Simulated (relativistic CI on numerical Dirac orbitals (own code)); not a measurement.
## Radial parameters of Rg59+

Computed by Dirac-Coulomb-Breit CI, separate exchange-only KLI orbitals for each configuration, model QED (radiative potential, 1s self-energy scaled to tabulated hydrogen-like ionisation energies up to Z = 110 and extrapolated), unscaled Slater integrals (own radial code, finite nucleus).

Slater integrals F^k, G^k are unscaled and averaged over j, outside the closed core [Ar] 3d10 4p6 4d10; ζ comes from projecting the Hamiltonian with its Breit term on Σ l·s of the shell.

- 4s²4f⁶: F^2(4f,4f) = 461610, F^4(4f,4f) = 303250, F^6(4f,4f) = 222560, ζ(4f) = 93852 cm⁻¹; <r>(4f) = 0.2313, <r^2>(4f) = 0.06063 (bohr units).
- 4s²4f⁵5s: F^2(4f,4f) = 463890, F^4(4f,4f) = 304830, F^6(4f,4f) = 223750, ζ(4f) = 94948, G^3(4f,5s) = 64500 cm⁻¹; <r>(4f) = 0.2303, <r^2>(4f) = 0.06011, <r>(5s) = 0.3998, <r^2>(5s) = 0.179 (bohr units).
- 4s²4f⁴5s²: F^2(4f,4f) = 466290, F^4(4f,4f) = 306490, F^6(4f,4f) = 225000, ζ(4f) = 96051 cm⁻¹; <r>(4f) = 0.2293, <r^2>(4f) = 0.05956 (bohr units).

Averages of the first 7 configurations, taken without configuration mixing, which lowers the lowest level and can move excited configurations by several eV; other configurations of the list can lie among them:

```json
{"Configuration": "4s²4f⁶", "Parity": "even", "States": "3003", "Average energy above the lowest level (eV)": "156.9"}
{"Configuration": "4s²4f⁵5s", "Parity": "odd", "States": "4004", "Average energy above the lowest level (eV)": "783.0"}
{"Configuration": "4s²4f⁴5s²", "Parity": "even", "States": "1001", "Average energy above the lowest level (eV)": "1428.2"}
{"Configuration": "4s4f⁷", "Parity": "odd", "States": "6864", "Average energy above the lowest level (eV)": "2135.5"}
{"Configuration": "4s²4f⁵6s", "Parity": "odd", "States": "4004", "Average energy above the lowest level (eV)": "1904.2"}
{"Configuration": "4f⁸", "Parity": "even", "States": "3003", "Average energy above the lowest level (eV)": "4119.2"}
{"Configuration": "4f⁶5s²", "Parity": "even", "States": "3003", "Average energy above the lowest level (eV)": "5394.8"}
```

The run behind this took 1.7 s of wall time on one thread (processor not recorded).
